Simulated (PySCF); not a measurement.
C2H8BNOS. Atoms are numbered in the order given.

```xyz
14

B      0.0407     0.5465     0.1507
N     -0.7465    -0.5542    -0.2538
C     -2.1808    -0.4370    -0.4198
C     -0.2321    -1.8738    -0.5349
H     -2.4824    -0.6792    -1.4568
H     -2.7176    -1.1344     0.2516
H     -2.5064     0.5853    -0.1923
H     -0.6829    -2.6317     0.1343
H     -0.4557    -2.1782    -1.5754
H      0.8578    -1.9119    -0.4005
O     -0.5786     1.7514     0.3849
H      0.0184     2.4527     0.6600
S      1.8716     0.3076     0.3461
H      2.1512     1.5760     0.7129
```

Geometry: r2SCAN-D4/def2-SVP. One conformer was computed; it need not be the lowest.

These are PBE/def2-TZVP run with PySCF values and carry that method's errors.

ESP charges are fitted to the potential on shells at 1.4 to 2.0 van der Waals radii. Atomic charges (e):

```json
[
 {"atom": "B1", "Löwdin": "-1.17", "IAO": "0.23", "meta-Löwdin": "0.17", "ESP fit": "-0.02"},
 {"atom": "N2", "Löwdin": "0.20", "IAO": "-0.23", "meta-Löwdin": "?", "ESP fit": "0.43"},
 {"atom": "C3", "Löwdin": "-0.28", "IAO": "-0.32", "meta-Löwdin": "-0.25", "ESP fit": "-0.42"},
 {"atom": "C4", "Löwdin": "-0.30", "IAO": "-0.31", "meta-Löwdin": "-0.24", "ESP fit": "-0.73"},
 {"atom": "H5", "Löwdin": "0.12", "IAO": "0.13", "meta-Löwdin": "0.11", "ESP fit": "0.11"},
 {"atom": "H6", "Löwdin": "0.12", "IAO": "0.13", "meta-Löwdin": "0.11", "ESP fit": "0.11"},
 {"atom": "H7", "Löwdin": "0.14", "IAO": "0.17", "meta-Löwdin": "0.14", "ESP fit": "0.16"},
 {"atom": "H8", "Löwdin": "0.12", "IAO": "0.14", "meta-Löwdin": "0.11", "ESP fit": "0.18"},
 {"atom": "H9", "Löwdin": "0.12", "IAO": "0.14", "meta-Löwdin": "0.11", "ESP fit": "0.18"},
 {"atom": "H10", "Löwdin": "0.13", "IAO": "0.15", "meta-Löwdin": "0.13", "ESP fit": "0.27"},
 {"atom": "O11", "Löwdin": "0.18", "IAO": "-0.54", "meta-Löwdin": "-0.51", "ESP fit": "-0.55"},
 {"atom": "H12", "Löwdin": "0.20", "IAO": "0.37", "meta-Löwdin": "?", "ESP fit": "0.43"},
 {"atom": "S13", "Löwdin": "0.39", "IAO": "-0.14", "meta-Löwdin": "?", "ESP fit": "-0.37"},
 {"atom": "H14", "Löwdin": "0.06", "IAO": "0.09", "meta-Löwdin": "?", "ESP fit": "0.21"}
]
```

Problem. Fill in the missing entries. (An estimate is asked for; the answer gives what the named calculation found.)

Solution. 
- N2, meta-Löwdin: -0.16
- H12, meta-Löwdin: 0.35
- S13, meta-Löwdin: -0.16
- H14, meta-Löwdin: 0.09

Computed Mayer and Wiberg (Löwdin basis) orders of the bonds:
```csv
bond,Mayer,Wiberg
B1–N2,1.34,1.57
N2–C3,0.94,1.24
N2–C4,0.97,1.26
C3–H5,0.96,0.91
C3–H6,0.96,0.91
C3–H7,0.96,0.89
C4–H8,0.96,0.91
C4–H9,0.96,0.91
C4–H10,0.96,0.89
B1–O11,1.28,1.94
O11–H12,0.88,0.96
B1–S13,1.17,1.76
S13–H14,0.95,0.97
```
